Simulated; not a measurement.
## A geometry optimisation of C3H5Be with PBE0-D3(BJ)/def2-SVP

The starting geometry of this gas-phase doublet was optimised with GFN2-xTB.

```xyz
9

C     1.0921    0.6507   -0.3989
C     0.8249   -0.1930   -1.4854
C     0.9962   -1.5772   -1.3407
Be    0.1322   -0.8462    0.1245
H     0.9046    1.7069   -0.5235
H     2.0134    0.4617    0.1383
H     0.1728    0.1671   -2.2705
H     0.7363   -2.2060   -2.1795
H     1.9144   -1.8970   -0.8627
```

Predict what it relaxes into with PBE0-D3(BJ)/def2-SVP.

It keeps its bonds.

The energy falls by 0.14 eV over 8 steps:

```csv
step,E − E(last) (eV)
1,0.140
2,0.008
3,0.002
4,0.000
5,0.000
6,0.000
7,0.000
8,0.000
```

Final geometry (Å):

```yaml
atoms:
  - { symbol: C, position_ang: [1.1297, 0.6848, -0.4241] }
  - { symbol: C, position_ang: [0.8950, -0.1800, -1.5239] }
  - { symbol: C, position_ang: [1.0326, -1.5850, -1.3854] }
  - { symbol: Be, position_ang: [0.2133, -0.8250, 0.0680] }
  - { symbol: H, position_ang: [0.7999, 1.7238, -0.4723] }
  - { symbol: H, position_ang: [2.0101, 0.5139, 0.2137] }
  - { symbol: H, position_ang: [0.1728, 0.1689, -2.2748] }
  - { symbol: H, position_ang: [0.6301, -2.2469, -2.1538] }
  - { symbol: H, position_ang: [1.9032, -1.9876, -0.8457] }
```

Frequencies at the end are all real (lowest 398 cm⁻¹). Open shells are spin-unrestricted. Run with an electronic-structure code, 41 s on 1 thread of Intel(R) Xeon(R) Platinum 8375C CPU @ 2.90GHz (Ice Lake) (shared host).
